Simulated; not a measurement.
Cd, 48 electrons, occupied as [Kr] 4d8 5s2 5d2 (not the ground configuration). All-electron calculation, scalar-relativistic Kohn-Sham, PBE, spin-polarised, spherical densities, finite nucleus; open shells are filled with parallel spins first (spin-orbit coupling, left out, can overturn this in heavy ions); Fermi nuclear charge, rms radius 4.6087 fm. Program: a radial shooting solver on a logarithmic mesh with Libxc functionals.

Unscreened Slater integrals over Kohn-Sham orbitals (hartree). They are taken over the spin-up orbitals.

| integral | value |
|---|---|
| F0(5d,5d) | 0.15108 |
| F2(5d,5d) | 0.078102 |
| F4(5d,5d) | 0.050833 |
| F0(5d,5s) | 0.19292 |
| G2(5d,5s) | 0.029098 |
| F0(5d,4d) | 0.20006 |
| F2(5d,4d) | 0.022773 |
| F4(5d,4d) | 0.0078025 |
| G0(5d,4d) | 0.0047549 |
| G2(5d,4d) | 0.0053298 |
| G4(5d,4d) | 0.0041780 |
| F0(5d,4p) | 0.20156 |
| F2(5d,4p) | 0.017496 |
| G1(5d,4p) | 0.0070467 |
| G3(5d,4p) | 0.0049542 |
| F0(5s,5s) | 0.38046 |
| F0(5s,4d) | 0.46444 |
| G2(5s,4d) | 0.068522 |
| F0(5s,4p) | 0.47787 |
| G1(5s,4p) | 0.032200 |
| F0(4d,4d) | 0.76844 |
| F2(4d,4d) | 0.38607 |
| F4(4d,4d) | 0.25392 |
| F0(4d,4p) | 0.84562 |
| F2(4d,4p) | 0.42300 |
| G1(4d,4p) | 0.53503 |
| G3(4d,4p) | 0.32880 |
| F0(4p,4p) | 0.95051 |
| F2(4p,4p) | 0.49939 |

Derived for the open shells (J is the average intra-shell exchange parameter used in DFT+U). 4d: Racah B = F2/49 - 5 F4/441 = 0.005000 hartree, C = 35 F4/441 = 0.02015 hartree, C/B = 4.03, F4/F2 = 0.658, J = (F2 + F4)/14 = 0.04571 hartree. 5d: Racah B = F2/49 - 5 F4/441 = 0.001018 hartree, C = 35 F4/441 = 0.004034 hartree, C/B = 3.96, F4/F2 = 0.651, J = (F2 + F4)/14 = 0.009210 hartree.

Run time: the run behind this took 0.22 s on one thread (processor not recorded).
